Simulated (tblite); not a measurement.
Species: C4H6F3Si2 (doublet state).
SMILES with atom numbers: `[CH:1]#[C:2][SiH2:3][CH2:4][Si@@H:5]([F:6])[C:7]([F:8])[F:9]` (hydrogens: H10 on C1; H11, H12 on Si3; H13, H14 on C4; H15 on Si5)

A start from a force field or distance geometry was refined with GFN2-xTB geometry optimisation, gas phase in tblite. Values at the start:

```
coordinate    start
     C1≡C2  1.205 Å
    C1–H10  1.083 Å
    C2–Si3  1.831 Å
    Si3–C4  1.878 Å
   Si3–H11  1.475 Å
   Si3–H12  1.459 Å
    C4–Si5  1.874 Å
    C4–H13  1.070 Å
    C4–H14  1.137 Å
    Si5–F6  1.693 Å
    Si5–C7  1.877 Å
   Si5–H15  1.478 Å
     C7–F8  1.380 Å
 C2–Si3–C4   108.6°
Si3–C4–Si5   108.5°
 C4–Si5–F6   108.5°
 C4–Si5–C7   105.9°
 Si5–C7–F8   112.1°
 Si5–C7–F9   110.5°
 F6–Si5–C7   109.1°
  F8–C7–F9   110.9°
```

Q: How do these coordinates change at the GFN2-xTB level?

A: 
```
coordinate  GFN2-xTB (Å or °)  change
    Si5–F6              1.612  -0.081
    C4–H14              1.091  -0.046
     C7–F8              1.335  -0.045
    Si3–C4              1.911  +0.033
    C1–H10              1.052  -0.031
   Si5–H15              1.457  -0.021
    C2–Si3              1.851  +0.020
    C4–H13              1.089  +0.019
   Si3–H11              1.469  -0.006
    C4–Si5              1.880  +0.006
   Si3–H12              1.464  +0.005
     C1≡C2              1.202  -0.003
    Si5–C7              1.876  -0.001
 Si5–C7–F9              123.0   +12.5
 Si5–C7–F8              121.9    +9.8
 F6–Si5–C7              103.0    -6.1
Si3–C4–Si5              113.9    +5.4
  F8–C7–F9              108.2    -2.7
 C4–Si5–C7              108.1    +2.2
 C2–Si3–C4              106.7    -1.9
 C4–Si5–F6              110.2    +1.7
```

The energy falls by 13.6 kcal/mol over 172 L-BFGS steps, the largest force on an atom goes from 1.90 to 0.009 eV/Å, and the atoms move by 0.802 Å rms after alignment. The bond that changes most is Si5–F6 (ends: silicon bonded to 2 C, F and H; fluorine bonded to Si), which shortens by 0.081 Å. Bonds longer at the end by more than 0.005 Å: 4 of 14; shorter: 7. Among the dihedrals that turn most is F6–Si5–C7–F9, from -124° to -56°. Rotational constants go from 2102, 541.2, 496.1 to 2433, 460.4, 401.1 MHz.

Time: 1.2 s wall. Hardware: an Arm Neoverse V2 with one thread, shared host with 32 logical CPUs at a one-minute load of 30.

Its GFN2-xTB frequencies are all real (lowest 22 cm⁻¹). 3 starts were optimised and ended at 0.00, 0.36 and 1.03 kcal/mol (GFN2-xTB); the lowest of these is shown.

One conformer stands for the species.

The numbers are calculated, not measured.
